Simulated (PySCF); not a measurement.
One of the candidates below gave these computed data.

All candidates are C8H14.

* 1H NMR: chemical shifts (computed TMS as zero) by class: 4.80 (2 H), 1.96 (2 H), 1.86 (3 H), 1.38 (2 H), 1.30 (2 H), 1.07 (3 H) ppm [GIAO PBE0/pcSseg-1]
* Dipole: 0.65 D [PBE0/pcSseg-1]
* Rotational structure: rotational constants A, B, C: 3.672, 0.861, 0.763 GHz [GFN2-xTB]
* 13C NMR: chemical shifts (computed TMS as zero) by class: 219.0 (1 C), 105.2 (1 C), 76.0 (1 C), 40.5 (1 C), 37.6 (1 C), 28.9 (1 C), 21.6 (1 C), 17.2 (1 C) ppm [GIAO PBE0/pcSseg-1]

Gas-phase values; electronic properties from PySCF, density fitting. Levels stand in brackets. The structure is a single GFN2-xTB conformer in the gas phase; no vibrational or solvent corrections. NMR classes are plain means over equivalent atoms (diastereotopic ones count apart unless rotation or inversion swaps them), as if these changed places fast.

**Question.** Which candidate is it?
A. `CC[C@@H]1CC[C@H]2C[C@@H]12`
B. `C=C=C(C)CCCC`
C. `C1CC(C2CCC2)C1`
D. `CC(C)C1CC=CC1`

**Answer.** B. It is `C=C=C(C)CCCC`. Numbering: `[CH2:1]=[C:2]=[C:3]([CH3:4])[CH2:5][CH2:6][CH2:7][CH3:8]`. Its formula, C8H14, gives 2 degrees of unsaturation: 0 rings and 2 π bonds in the structure found. 8 carbons fall into 8 classes; from least to most shielded: central carbon of cumulated double bonds [C2] (219.0 ppm), outer carbon of cumulated double bonds [C3] (105.2 ppm), outer carbon of cumulated double bonds [C1] (76.0 ppm), chain CH2 carbon [C5] (40.5 ppm), chain CH2 carbon [C6] (37.6 ppm), chain CH2 carbon [C7] (28.9 ppm), methyl carbon [C4] (21.6 ppm), methyl carbon [C8] (17.2 ppm). Hydrogen classes from least to most shielded: 2 H on an outer carbon of cumulated double bonds, C1 (4.80 ppm), 2 H on a chain CH2 carbon, C5 (1.96 ppm, a mean of values up to 0.7 ppm apart in this geometry), 3 H on a methyl carbon, C4 (1.86 ppm), 2 H on a chain CH2 carbon, C6 (1.38 ppm), 2 H on a chain CH2 carbon, C7 (1.30 ppm), 3 H on a methyl carbon, C8 (1.07 ppm). The optimised geometry has point group C1 and is an asymmetric top.

The others, at the same levels:
- `C1CC(C2CCC2)C1` fails: it has 3 carbon classes against 8; its computed 13C shifts are 43.8 (2 C), 26.4 (4 C), 16.1 (2 C) ppm, 1H shifts are 2.14 (4 H), 2.14 (2 H), 1.93 (2 H), 1.79 (2 H), 1.54 (4 H) ppm and rotational constant A is 5.190 GHz (against 3.672 GHz).
- `CC(C)C1CC=CC1` fails: it has 5 carbon classes against 8; its computed 13C shifts are 138.1 (2 C), 50.0 (1 C), 43.1 (2 C), 39.9 (1 C), 24.5 (2 C) ppm, 1H shifts are 5.92 (2 H), 2.57 (2 H), 2.14 (2 H), 1.73 (1 H), 1.23 (1 H), 0.97 (6 H) ppm and rotational constant A is 3.909 GHz (against 3.672 GHz).
- `CC[C@@H]1CC[C@H]2C[C@@H]12` fails: its computed 13C shifts are 51.8 (1 C), 45.6 (1 C), 34.5 (1 C), 33.5 (1 C), 28.5 (1 C), 24.6 (1 C), 23.9 (1 C), 17.0 (1 C) ppm, 1H shifts are 2.06 (1 H), 1.82 (1 H), 1.66 (1 H), 1.53 (1 H), 1.42 (1 H), 1.31 (1 H), 1.29 (1 H), 1.18 (1 H), 1.15 (3 H), 1.02 (1 H), 1.00 (1 H), -0.20 (1 H) ppm and smallest rotational constant is 1.207 GHz (against 0.763 GHz).

Each candidate is one conformer, not necessarily the lowest. The conformers computed, where there is a choice (atom-mapped SMILES and torsion angles):
- `[CH2:1]=[C:2]=[C:3]([CH3:4])[CH2:5][CH2:6][CH2:7][CH3:8]`: C2–C3–C5–C6 -96°, C3–C5–C6–C7 180°, C5–C6–C7–C8 180°
- `[CH2:1]1[CH2:2][CH:3]([CH:4]2[CH2:5][CH2:6][CH2:7]2)[CH2:8]1`: C2–C3–C4–C5 76°

The conformers of `CC(C)C1CC=CC1` and `CC[C@@H]1CC[C@H]2C[C@@H]12` aren't listed.

Cost: 4 timed runs behind this (PBE0/pcSseg-1 NMR shielding; inputs of 22 atoms) took 34 s to 1.7 min of wall time each, on one thread of Intel Xeon Platinum 8375C or Intel Xeon at 2.5 GHz (where recorded). Some hosts were shared with other jobs, which can slow a run.
